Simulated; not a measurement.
Results of a calculation; reference values are marked as such.
Np LVIII, configuration [Kr].

Level of theory: scalar-relativistic Kohn-Sham, LDA (Slater exchange, Perdew-Wang correlation), spin-polarised, spherical densities, finite nucleus; Fermi nuclear charge, rms radius 5.7436 fm (a radial shooting solver on a logarithmic mesh with Libxc functionals).

Energy parts (eV):
| part | energy |
|---|---|
| total | -711990.20 |
| kinetic | 851755.39 |
| electron-nucleus | -1681034.93 |
| Hartree | 126405.97 |
| exchange-correlation | -9116.63 |

Orbitals (lengths in bohr, moments of r in powers of bohr; r(max) is where P^2 peaks):
orbital  occ.  eigenvalue (eV)      <r^2>  <1/r>    r(max)
1s          2        -122177.6  0.0002544  124.9  0.007980
2s          2        -25564.64   0.003785  29.48   0.04753
2p          6        -21739.80   0.003396  24.51   0.04070
3s          2        -8756.700    0.02363  11.02    0.1337
3p          6        -7687.140    0.02514  9.635    0.1363
3d         10        -6805.026    0.02067  8.929    0.1110
4s          2        -4170.040    0.09247  5.341    0.2831
4p          6        -3773.297     0.1018  4.814    0.2971

The highest occupied level is 4p at -3773.3 eV. The electron density at the nucleus is 7.438e+06 e/bohr^3 (large components only). Summed over all electrons, <r^2> = 1.229 bohr^2, which gives a Langevin (diamagnetic) susceptibility term of -0.974 x 10^-6 cm^3/mol. For comparison, the ionisation energy in NIST's Atomic Spectra Database is 3718 eV (theoretical). In exact Kohn-Sham theory the highest level is minus the ionisation energy; the functional's error, spin-orbit coupling or QED terms that a run lacks, the filling of open shells and the uncertainty of a tabulated value can all part the two. The density falls to 0.001 e/bohr^3 at r = 0.79 bohr.

Beside tabulated values, note that scalar-relativistic runs lack spin-orbit coupling.

Time and hardware: the run behind this needed 0.14 s on one thread (processor not recorded).
